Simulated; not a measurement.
Eu, configuration [Xe] 4f7 6s2. Method: Dirac Kohn-Sham, PBE, spin-unpolarised, spherical densities, point nucleus; open shells are shared between the two j in proportion to 2j + 1; computed with a radial shooting solver on a logarithmic mesh with Libxc functionals.

X-ray form factor f0, the Fourier transform of the density (f0(0) = 63):

sin(theta)/lambda (1/angstrom),f0 (electrons)
0.05,61.614
0.1,58.562
0.15,55.166
0.2,51.738
0.25,48.337
0.3,45.082
0.4,39.358
0.5,34.709
0.6,30.857
0.8,24.813
1,20.600
1.25,17.258
1.5,15.015
2,11.346

Run time: the run behind this needed 0.16 s on one thread (processor not recorded).
